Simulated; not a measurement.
The numbers below are computed, except where a source is named.
Rh2+, 43 electrons, occupied as [Ar] 3d10 4s1 4p6 4d7 5s1 (not the ground configuration).

Code: a radial shooting solver on a logarithmic mesh with Libxc functionals. Model: scalar-relativistic Kohn-Sham, SCAN, spin-polarised, spherical densities, finite nucleus; open shells are filled with parallel spins first (spin-orbit coupling, left out, can overturn this in heavy ions); meta-GGA in the generalised Kohn-Sham scheme; Fermi nuclear charge, rms radius 4.4945 fm.

Energy parts (hartree):
total: -4780.98333
kinetic: 4951.48673
electron-nucleus: -11495.86405
Hartree: 1901.78758
exchange-correlation: -138.39359

Orbitals (lengths in bohr, moments of r in powers of bohr; r(max) is where P^2 peaks):
| orbital | occ. | eigenvalue (hartree) | <r> | r(max) | <r^4> |
|---|---|---|---|---|---|
| 1s up | 1 | -849.5251 | 0.03263 | 0.02118 | 5.376e-06 |
| 1s down | 1 | -849.5096 | 0.03263 | 0.02118 | 5.376e-06 |
| 2s up | 1 | -124.6564 | 0.1418 | 0.1196 | 0.0009687 |
| 2s down | 1 | -124.6242 | 0.1418 | 0.1196 | 0.0009683 |
| 2p up | 3 | -111.7104 | 0.1237 | 0.09580 | 0.0006959 |
| 2p down | 3 | -111.6800 | 0.1237 | 0.09580 | 0.0006956 |
| 3s up | 1 | -23.40724 | 0.3895 | 0.3507 | 0.04644 |
| 3s down | 1 | -23.38663 | 0.3895 | 0.3510 | 0.04627 |
| 3p up | 3 | -19.11208 | 0.3898 | 0.3443 | 0.05045 |
| 3p down | 3 | -19.08572 | 0.3897 | 0.3445 | 0.05015 |
| 3d up | 5 | -12.28068 | 0.3702 | 0.2919 | 0.05097 |
| 3d down | 5 | -12.24143 | 0.3699 | 0.2921 | 0.05042 |
| 4s up | 1 | -4.22343 | 0.9706 | 0.8802 | 1.688 |
| 4p up | 3 | -2.98618 | 1.058 | 0.9379 | 2.541 |
| 4p down | 3 | -2.78745 | 1.064 | 0.9389 | 2.608 |
| 4d up | 5 | -1.19832 | 1.359 | 1.095 | 8.670 |
| 4d down | 2 | -1.03647 | 1.385 | 1.101 | 9.552 |
| 5s up | 1 | -0.83736 | 2.517 | 2.244 | 73.73 |

The highest occupied level is 5s up at -22.786 eV. Summed over all electrons, <r^2> = 34.57 bohr^2, which gives a Langevin (diamagnetic) susceptibility term of -27.4 x 10^-6 cm^3/mol. The spin density at the nucleus is 232.8 e/bohr^3 (1s 1.1, 2s -0.5, 3s 2.3, 4s 202.1, 5s 27.8). Spin moment in Bohr magnetons: 5.

Empty levels of this run are not shown, since the potential may be unsettled where no density lies.

The calculation behind this took 0.26 s on one thread (processor not recorded).
